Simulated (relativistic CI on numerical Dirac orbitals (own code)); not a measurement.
**Sensitivity of the levels of Fl⁴¹⁺ to α and to the nuclear radius**

Computed by Dirac-Coulomb-Breit CI, KLI orbitals optimised for each configuration, derivatives by finite differences, unscaled Slater integrals, QED left out (own radial code, finite nucleus).

CI space (outside the closed core [Kr] 4d10 4f14): 5s2 5p6 5d5, 5s2 5p6 5d4 5f, 5s2 5p4 5d7, 5s2 5p6 5d4 6s, 5s 5p6 5d6, 5s2 5p6 5d3 6s2, 5p6 5d7, 5p6 5d5 6s2. Levels of other configurations are missing.

With x = (α/α₀)² − 1 an excitation energy changes as ω = ω₀ + qx; K = 2q/ω₀ is the relative enhancement. Terms are leading LS components, so labels can repeat. The field-shift factor is F = δν/δ⟨r²⟩ for the transition from the lowest level.

Lowest level 5s2 5p6 5d5 2D_5/2.

```tsv
Level	ω₀ (cm⁻¹)	q (cm⁻¹)	F (GHz/fm²)
5s2 5p6 5d5 6S_5/2	316262	360900	164
5s2 5p6 5d5 4G_7/2	350079	358400	164
5s2 5p6 5d5 4D_3/2	352529	359900	161
5s2 5p6 5d5 2H_11/2	359330	356500	169
5s2 5p6 5d5 2G_9/2	372410	359400	167
5s2 5p6 5d5 2D_5/2	381192	361100	170
5s2 5p6 5d5 2S_1/2	392555	367800	168
5s2 5p6 5d5 2F_7/2	393081	359900	164
5s2 5p6 5d5 2D_3/2	441960	367300	177
5s2 5p6 5d5 6S_5/2	660317	719200	321
5s2 5p6 5d5 4D_7/2	688496	720300	324
5s2 5p6 5d5 4G_11/2	694971	717800	330
5s2 5p6 5d5 4G_9/2	697960	718900	326
```

At this charge energies of transitions that change n are usually good to better than 1 %, and those within a shell (Δn = 0) to a few per cent.

(1) Which transition from the lowest level has the largest |K|?

## Answers

(1) 5s2 5p6 5d5 6S_5/2 at 316262 cm⁻¹, K = 2.28.
